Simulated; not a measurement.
LiCp (C₅H₅Li) was relaxed with PBE0-D4 (def2-SVP) in these states: charge +1 doublet, neutral singlet. The geometries follow in no particular order.

A:

```xyz
11

Li   -0.4765    1.6376   -0.6207
C    -0.9805   -0.1937    0.7008
C     0.1946    0.3500    1.1667
C     1.1853    0.1927    0.1202
C     0.5550   -0.3760   -1.0371
C    -0.7539   -0.6608   -0.6895
H    -1.9119   -0.3093    1.2581
H     0.3818    0.7405    2.1672
H     2.2483    0.4306    0.2137
H     1.0501   -0.6342   -1.9733
H    -1.4922   -1.1774   -1.3061
```

B:

Cartesian coordinates in Å:
```
Li -1.0207 0.2363 1.1581
C 0.7933 0.8596 0.3274
C -0.2483 1.0135 -0.6218
C -0.8148 -0.2638 -0.8615
C -0.1243 -1.2069 -0.0591
C 0.8704 -0.5127 0.6747
H 1.4382 1.6537 0.7057
H -0.5454 1.9467 -1.1019
H -1.6241 -0.4856 -1.5582
H -0.3092 -2.2814 -0.0305
H 1.5849 -0.9595 1.3671
```

Problem. Judge from the bond lengths which geometry belongs to which state (an estimate).

Solution. A is the charge +1 doublet (Li1–C4 2.323 Å, Li1–C6 2.316 Å, Li1–C2 2.314 Å); B is the neutral singlet (Li1–C4 2.091 Å, Li1–C6 2.091 Å, Li1–C2 2.090 Å).

Run times: of two timed runs behind this (PBE0-D4/def2-SVP relaxation; inputs of 11 atoms), the shorter took 9 s of wall time and the longer 29 s, on 4 threads of Arm Neoverse V2. Launch command: `dft run in.yaml --threads 4 --pin off --events-out ev --progress --plain --max-ram 3916MiB`. The hosts were shared with other jobs. The program was a development build.
